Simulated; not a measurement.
`[SiH3]B1NC1[SeH]` from Hartree–Fock to CCSD(T)

```json
{"atom": "Si1", "x (Å)": "1.475", "y (Å)": "-1.008", "z (Å)": "0.854"}
{"atom": "B2", "x (Å)": "-0.220", "y (Å)": "-0.368", "z (Å)": "0.035"}
{"atom": "N3", "x (Å)": "-1.550", "y (Å)": "-0.169", "z (Å)": "0.152"}
{"atom": "C4", "x (Å)": "-1.028", "y (Å)": "0.376", "z (Å)": "-1.077"}
{"atom": "Se5", "x (Å)": "-0.932", "y (Å)": "2.301", "z (Å)": "-1.325"}
{"atom": "H6", "x (Å)": "2.073", "y (Å)": "-2.068", "z (Å)": "-0.001"}
{"atom": "H7", "x (Å)": "2.433", "y (Å)": "0.128", "z (Å)": "0.930"}
{"atom": "H8", "x (Å)": "1.271", "y (Å)": "-1.553", "z (Å)": "2.222"}
{"atom": "H9", "x (Å)": "-2.405", "y (Å)": "-0.056", "z (Å)": "0.669"}
{"atom": "H10", "x (Å)": "-1.350", "y (Å)": "-0.090", "z (Å)": "-2.005"}
{"atom": "H11", "x (Å)": "0.234", "y (Å)": "2.507", "z (Å)": "-0.455"}
```

Charge 0, multiplicity 1. Correlated methods include outer-core shells of Se, which these sets cover unevenly. Scalar relativity is left out up to krypton. All single points use the PBE0-D4/def2-TZVP geometry. It is one conformer, not always the lowest. Frozen core, restricted reference, the Gaussian-basis code of the program.

```csv
basis,HF (Eh),MP2 corr.,CCSD corr.,(T),CCSD(T) total
def2-SVP,-2808.75195,-0.72159,?,?,?
def2-TZVPP,-2809.28500,?,-0.91061,?,?
def2-QZVPP,-2809.34676,-1.21097,–,–,–
```

(1) Fill in the withheld values. (Estimate.)

## Answers

(1) Computed: def2-SVP CCSD corr.: -0.76982; def2-SVP (T): -0.02542; def2-SVP CCSD(T) total: -2809.54719; def2-TZVPP MP2 corr.: -0.86796; def2-TZVPP (T): -0.03929; def2-TZVPP CCSD(T) total: -2810.23490.

Wall-clock times of runs on this molecule (11 atoms): PBE0-D4/def2-SVP single point, 0.95 s; PBE0-D4/def2-TZVPP single point, 3.2 s; PBE0-D4/def2-QZVPP single point, 7.5 s; MP2/def2-QZVPP single point, 18 s; CCSD(T)/def2-TZVPP single point, 68 s; PBE0-D4/def2-TZVP vibrational analysis, 2.1 min. They ran on 4 threads (processor not recorded). The program was a development build.
